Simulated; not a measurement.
The same isomerisation along the group O, S, Se.

Calculated with an electronic-structure code (gas phase, PBE0-D4/def2-TZVP geometries, no zero-point term in ΔE). CBS: MP2 limit from def2 TZ/QZ plus the TZ coupled-cluster correction, frozen cores. Functionals use def2-TZVPP. For Se outer-core shells are correlated without core-valence functions, which leaves a few kJ/mol of doubt a bond. Scalar relativity is left out up to krypton. One conformer a species, not always the lowest.

```
                   reaction  revPBE-D4 (kJ/mol)  PBE-D4 (kJ/mol)  r2SCAN-D4 (kJ/mol)  ωB97X-V (kJ/mol)
       `CC1=CO1` → `C=C=CO`                -157             -164                -168              -175
       `CC1=CS1` → `C=C=CS`                 -55              -55                 -60               -49
`CC1=C[Se]1` → `C=C=C[SeH]`                 -27              -27                 -32               -25
```

Question: Give the CCSD(T)/CBS values in the same order. (Estimate.)

Answer: the program gave: -178, -50, -22 kJ/mol.

Largest T1 diagnostic: 0.029, for `CC1=CO1`, so its coupled-cluster energy is less sure.

Wall-clock times of runs on species here (8 atoms): revPBE-D4/def2-TZVPP single point (6 runs), 1.6 to 2.6 s each; PBE0-D4/def2-TZVP vibrational analysis (6 runs), 76 s to 2.5 min each. They ran on 2 threads of Arm Neoverse V1 or Arm Neoverse V2. The hosts were shared, and the program was a development build.
